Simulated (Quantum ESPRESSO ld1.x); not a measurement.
The numbers below are computed, except where a source is named.
Question: All-electron atom: Po75+ in [He] 2s2 2p5. Level of theory: Dirac Kohn-Sham, BLYP, spin-unpolarised, spherical densities, point nucleus; open shells are shared between the two j in proportion to 2j + 1 (ld1.x of Quantum ESPRESSO 7.5). Some entries of the table are withheld. Estimate them.

| orbital | occ. | eigenvalue (eV) | r(max) (bohr) | <1/r> (bohr^-1) |
|---|---|---|---|---|
| 1s1/2 | 2 | -100952 | 0.0094 | (1) |
| 2s1/2 | 2 | (2) | (3) | (4) |
| 2p1/2 | 1.66667 | -23493.9 | 0.041 | 26.59 |
| 2p3/2 | 3.33333 | -20917.2 | 0.048 | 20.97 |

Answer: 
(1) 1s1/2 <1/r> (bohr^-1): 105.5
(2) 2s1/2 eigenvalue (eV): -23990.7
(3) 2s1/2 r(max) (bohr): 0.055
(4) 2s1/2 <1/r> (bohr^-1): 26.73

Cost: the calculation behind this took 0.81 s on one thread (processor not recorded).
